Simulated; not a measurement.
Isolated molecules relaxed with PBE0-D4/def2-TZVP; ΔE leaves out vibrations. CCSD(T)/CBS adds triple-zeta CCSD(T) − MP2 to the extrapolated MP2 energy (def2 sets, frozen cores). This one scheme is used for every species. DFT in def2-TZVPP. B3LYP here is the variant with VWN-RPA as its local correlation; programs differ in this. For Se outer-core shells are correlated without core-valence functions, which leaves a few kJ/mol of doubt a bond. Scalar relativity is left out up to krypton. Each species was taken in one conformer, which may not be the lowest.

Reaction (formal exchange of groups at a B–Se bond): `ClB[SeH]` + `BC` → `BCBCl` + H₂Se

```
         level  ΔE (kJ/mol)
        r2SCAN         55.8
         B3LYP         54.0
   HF/def2-SVP         47.3
CCSD/CBS(def2)         53.3
```

(1) What does CCSD(T)/CBS give? (Estimate.)

Largest T1 diagnostic among the species: 0.012.

Answers

(1) The calculation gave: +54.8 kJ/mol. The listed levels differ from it by 1.0, -0.8, -7.5, -1.5 kJ/mol.

Leaving LDA and LC-ωPBE aside and taking each functional with its dispersion term where it has one, the values, not all of them listed here, spread over 6.8 kJ/mol, from ωB97M-V to PBE-D4. LDA lies −5.0 kJ/mol from PBE without D4. From BLYP to BHLYP (50 % exact exchange), in def2-TZVPP and without D4, ΔE moves by −4.2 kJ/mol. In def2-TZVPP, CCSD(T) changes the Hartree–Fock value by +4.2 kJ/mol (the triples alone add +1.5 kJ/mol) and MP2 changes it by +8.1 kJ/mol.

CCSD(T)/CBS has its own doubt, a few kJ/mol and more with outer-core shells, so smaller differences from it don't rank the levels.

Wall times of runs on species here (3 to 9 atoms): LC-wPBE/def2-TZVPP single point (3 runs), 0.72 to 3 s each; PBE0-D4/def2-TZVPP single point (4 runs), 0.56 to 3.5 s each; wB97M-V/def2-TZVPP single point (4 runs), 1.8 to 15 s each; PBE0-D4/def2-TZVP vibrational analysis (4 runs), 4.5 s to 2 min each. They ran on 2 threads of AMD EPYC 7R13 or Arm Neoverse V1 (where recorded). Some hosts were shared with other jobs. The program was a development build.
